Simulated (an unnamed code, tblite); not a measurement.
Spin states of W(CO)6 (WC₆O₆), formally d⁶, each relaxed with r2SCAN-D4/def2-SVP in the unnamed code. Electronic energies in the gas phase.

In the def2 sets W takes a core potential; there is no spin–orbit coupling. The xTB rows come from tblite. Correlated methods freeze 12 core orbitals; core or outer-core shells of W are correlated, in sets that lack core-valence functions. The rows differ in basis, and correlated rows in double-zeta sets carry the largest basis error.

Singlet geometry (Oh within 0.1 Å):

```xyz
13

W     0.0003    0.0000   -0.0001
C    -0.9525    1.3407   -1.2641
O    -1.4806    2.0833   -1.9634
C     0.9523   -1.3414    1.2640
O     1.4789   -2.0847    1.9637
C     1.1062   -0.7236   -1.5991
O     1.7191   -1.1247   -2.4838
C    -1.1048    0.7230    1.5997
O    -1.7166    1.1235    2.4855
C    -1.4747   -1.4076   -0.3827
O    -2.2920   -2.1865   -0.5944
C     1.4744    1.4086    0.3819
O     2.2901    2.1894    0.5928
```

Triplet geometry:

```xyz
13

W    -0.001    0.000    0.000
C    -0.137   -1.179   -1.751
O    -0.247   -1.926   -2.627
C     0.137    1.179    1.751
O     0.249    1.927    2.625
C     0.454    1.906   -0.797
O     0.694    2.996   -1.101
C    -0.453   -1.907    0.795
O    -0.693   -2.995    1.103
C     2.006   -0.450    0.204
O     3.121   -0.704    0.318
C    -2.008    0.450   -0.202
O    -3.122    0.705   -0.318
```

Only these spin states were relaxed. A quintet, which d6 allows, wasn't run and may lie lower.

Second-order perturbation terms are unreliable where d shells bring near-degenerate states, and here MP2/def2-SVP lies more than 0.4 eV from the median of the functionals without such a term.

```tsv
level	triplet − singlet (kcal/mol)	lowest of these	remarks
GFN1-xTB	74.1	singlet	–
GFN2-xTB	56.4	singlet	–
HF/def2-SVP	72.9	singlet	test for broken spin undecided (singlet)
PBE-D4/def2-TZVP	70.9	singlet	–
r2SCAN-D4/def2-TZVP	71.2	singlet	–
PBE0-D4/def2-TZVP	73.6	singlet	–
ωB97X-V/def2-TZVP	74.9	singlet	–
MP2/def2-SVP	101.6	singlet	test for broken spin undecided (singlet)
```

```
  state  donor atoms  mean metal–ligand distance (Å)  range (Å)  Mulliken spin on the metal (PBE0)
singlet            6                           2.074  2.07–2.07                                  0
triplet            6                           2.099  2.07–2.12                               0.92
```

⟨S²⟩ at PBE0-D4/def2-TZVP: singlet 0.00 (pure 0.00), triplet 2.01 (pure 2.00).

Change of the triplet − singlet gap on mixing in exact exchange, in kcal/mol: PBE to PBE0 (25 % exact exchange) 2.7.

The xTB methods have no spin-polarisation term.

Wall-clock times with 13 atoms in the input: MP2/def2-SVP single point in the unnamed code (2 runs), 4.1 to 12 s each on 4 threads; PBE-D4/def2-TZVP single point in the unnamed code (2 runs), 6.5 to 13 s each on 4 threads; r2SCAN-D4/def2-TZVP single point in the unnamed code (2 runs), 13 to 19 s each on 4 threads; r2SCAN-D4/def2-SVP relaxation in the unnamed code (2 runs), 12 s to 2.1 min each on 4 threads; PBE0-D4/def2-TZVP single point in the unnamed code (2 runs), 13 s to 2.4 min each on 4 threads; wB97X-V/def2-TZVP single point in the unnamed code (2 runs), 22 s to 3.8 min each on 4 threads. They ran on Intel Xeon 6975P-C. The times give a sense of scale, and aren't a controlled comparison. The hosts were shared, so the times are rough. The unnamed code was a development build.
